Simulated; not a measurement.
System: C$_{2}$H$_{5}$N, charge 0, singlet. C2H5N (N-methylmethanimine, SMILES C=NC).
B3LYP-D3(BJ)/def2-TZVP minimum from the program:
```xyz
8

C      1.0928    -0.3693    -0.0056
N     -0.0413     0.5023     0.2188
C     -1.1816     0.0977    -0.1290
H      1.8176     0.1481    -0.6378
H      1.5855    -0.5625     0.9498
H      0.8258    -1.3271    -0.4733
H     -1.3590    -0.8820    -0.5935
H     -2.0482     0.7365     0.0303
```

Atomisation energy term by term, kcal/mol (programs: the program). Radicals and triplets start from unrestricted determinants; spin-orbit coupling is neglected. Correlated methods leave the cores frozen. Rows without X2C or -DK are non-relativistic. CBS(X,Y): correlation extrapolated as X^-3, Hartree-Fock from the larger set (Q,5: extrapolated as (X+1)exp(-9√X)). A bracket is a step between two methods taken in the basis named. '+ core + X2C': CCSD(T) terms for core correlation (cc-pwCVTZ) and scalar relativity (cc-pVTZ-DK). For partners of very few electrons the exact lower level stands in for a higher one.

| term | basis | kcal/mol |
|---|---|---|
| Hartree-Fock | CBS(cc-pVQZ,cc-pV5Z) | 521.60 |
| CCSD correlation | CBS(cc-pVQZ,cc-pV5Z) | 193.83 |
| (T) | CBS(cc-pVQZ,cc-pV5Z) | 12.42 |
| CCSDT(Q) - CCSD(T) | cc-pVDZ | 0.64 |
| core correlation | cc-pwCVTZ | 2.79 |
| scalar relativity | X2C, cc-pVTZ-DK | -0.54 |
| minus zero-point energy | B3LYP-D3(BJ)/def2-TZVP, harmonic | -42.61 |
| sum: D0 |  | 688.1 |
